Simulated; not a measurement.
Consider the redistribution: `[CH3][Zn][CH2]F` + `NBCCN` → `[NH2][Zn][CH2]F` + `CCCBN`.

Computed with an electronic-structure code on PBE0-D4/def2-TZVP structures; ΔE is electronic, products minus reactants. CBS: MP2 limit from def2 TZ/QZ plus the TZ coupled-cluster correction, frozen cores. Functionals use def2-TZVPP. Scalar relativity is left out up to krypton. Each species was taken in one conformer, which may not be the lowest.

```json
{"level": "ωB97X-V", "ΔE (kJ/mol)": "-56.5"}
{"level": "SCS-MP2/def2-TZVPP", "ΔE (kJ/mol)": "-60.4"}
{"level": "CCSD/def2-TZVPP", "ΔE (kJ/mol)": "-58.1"}
{"level": "HF/def2-QZVPP", "ΔE (kJ/mol)": "-59.6"}
```

Question: What does CCSD(T)/CBS give? (Estimate.)

Answer: the program gave: -61.1 kJ/mol. The listed levels differ from it by 4.6, 0.7, 3.0, 1.5 kJ/mol.

Largest T1 diagnostic among the species: 0.015.

CCSD(T)/CBS has its own doubt, a few kJ/mol, so smaller differences from it don't rank the levels.

Wall times of runs on species here: CCSD(T)/def2-TZVPP single point (2 runs), 2 to 10 min each. They ran on 4 threads of Arm Neoverse V2 or Intel Xeon Platinum 8581C. Shared hosts; development build.
